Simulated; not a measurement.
Reaction (cleavage of the Al–Si bond): `[NH2][AlH][SiH](F)[SiH3]` + CH₃OH → `C[O][AlH][NH2]` + `F[SiH2][SiH3]`

Isolated molecules relaxed with PBE0-D4/def2-TZVP; ΔE leaves out vibrations. CCSD(T)/CBS is the MP2 limit (def2-TZVPP, def2-QZVPP) plus CCSD(T) − MP2 in def2-TZVPP, frozen cores. This one scheme is used for every species. Functionals use def2-TZVPP. B3LYP here is the variant with VWN-RPA as its local correlation; programs differ in this. Each species was taken in one conformer, which may not be the lowest.

`[NH2][AlH][SiH](F)[SiH3]`:

Cartesian coordinates in Å:
```
N -0.264 1.645 2.349
Al -1.062 0.570 1.199
Si 0.393 -1.019 0.009
F 1.905 -0.891 0.584
Si 0.436 -0.697 -2.316
H -0.721 2.354 2.901
H 0.722 1.625 2.554
H -2.626 0.707 0.975
H -0.028 -2.437 0.227
H 1.340 -1.653 -3.010
H -0.953 -0.895 -2.820
H 0.858 0.690 -2.653
```

CH₃OH:

```xyz
6

C     0.241    0.262    0.006
O    -0.736   -0.612    0.522
H     0.566    0.900    0.828
H    -0.152    0.906   -0.790
H     1.120   -0.272   -0.378
H    -1.038   -1.184   -0.187
```

`C[O][AlH][NH2]`:

Cartesian coordinates in Å:
```
C -1.692 0.990 -0.181
O -0.585 0.177 -0.426
Al 0.774 -0.276 0.465
N 1.922 -1.363 -0.310
H -2.617 0.408 -0.265
H -1.672 1.445 0.818
H -1.739 1.799 -0.918
H 1.011 0.251 1.935
H 2.766 -1.698 0.124
H 1.831 -1.734 -1.241
```

`F[SiH2][SiH3]`:

Cartesian coordinates in Å:
```
F -1.100 -1.283 -1.512
Si -0.009 -1.105 -0.346
Si 0.029 1.124 0.373
H -0.379 -2.023 0.763
H 1.309 -1.518 -0.894
H 0.400 2.031 -0.745
H 1.046 1.247 1.453
H -1.297 1.527 0.910
```

```csv
level,ΔE (kcal/mol)
B3LYP-D4,-31.2
ωB97M-V,-32.1
r2SCAN,-30.8
B3LYP,-32.0
HF/def2-TZVPP,-36.1
HF/def2-QZVPP,-36.6
SCS-MP2/def2-QZVPP,-34.2
MP2/CBS(def2),-33.4
```

**Question.** What does CCSD(T)/CBS give? (An estimate is asked.)

**Answer.** The program gave: -31.1 kcal/mol. The listed levels differ from it by -0.1, -1.0, 0.3, -0.9, -5.0, -5.5, -3.1, -2.3 kcal/mol.

Largest T1 diagnostic among the species: 0.013.

From PBE to PBE0 (25 % exact exchange), in def2-TZVPP and without D4, ΔE moves by −1.6 kcal/mol. The D4 term adds +0.8 kcal/mol with B3LYP and +0.5 kcal/mol with PBE0; it sums over pairs of atoms, weighted by their polarisabilities, and B3LYP, whose exchange is more repulsive, gets the larger term. In def2-TZVPP, CCSD(T) changes the Hartree–Fock value by +4.7 kcal/mol (the triples alone add +0.8 kcal/mol) and MP2 changes it by +2.4 kcal/mol.

CCSD(T)/CBS has its own doubt, a few kJ/mol and more with outer-core shells, so smaller differences from it don't rank the levels.

Wall-clock times of runs on species here (6 to 12 atoms): PBE0-D4/def2-TZVPP single point (4 runs), 1.2 to 5.5 s each on 2 to 4 threads; B3LYP-D4/def2-TZVPP single point (4 runs), 1.6 to 7.5 s each on 2 to 4 threads; wB97M-V/def2-TZVPP single point (4 runs), 4.7 to 20 s each on 2 to 4 threads; MP2/def2-QZVPP single point (2 runs), 8.5 to 29 s each on 2 to 4 threads; PBE0-D4/def2-TZVP vibrational analysis (2 runs), 29 to 40 s each on 2 threads; CCSD(T)/def2-QZVPP single point (2 runs), 30 to 87 s each on 2 threads, plus one NVIDIA H100 GPU for one of the runs. The processor was Arm Neoverse V1 (where recorded). Some hosts and some GPUs were shared with other jobs. The program was a development build.
